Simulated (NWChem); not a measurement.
```json
[
 {"": "A", "SMILES": "[GaH2][PH2]", "formula": "GaPH4", "geometry optimised at": "PBE0/def2-SVP"},
 {"": "B", "SMILES": "[Mg]([Br])[Br]", "formula": "MgBr2", "geometry optimised at": "PBE0/def2-SVP"},
 {"": "C", "SMILES": "[CH3][AlH][Cl]", "formula": "CH4AlCl", "geometry optimised at": "B3LYP/6-31G* (spherical d)"},
 {"": "D", "SMILES": "C[S][GaH2]", "formula": "CH5GaS", "geometry optimised at": "PBE-D3(BJ)/def2-SVP"}
]
```

Task: Rank by dipole moment, lowest first, as NWChem gives it at PBE0/pcseg-1. Flexible species stand in one conformer each, which need not be the lowest.

Result: B (0.00 D), A (0.91 D), D (1.58 D), C (2.30 D)
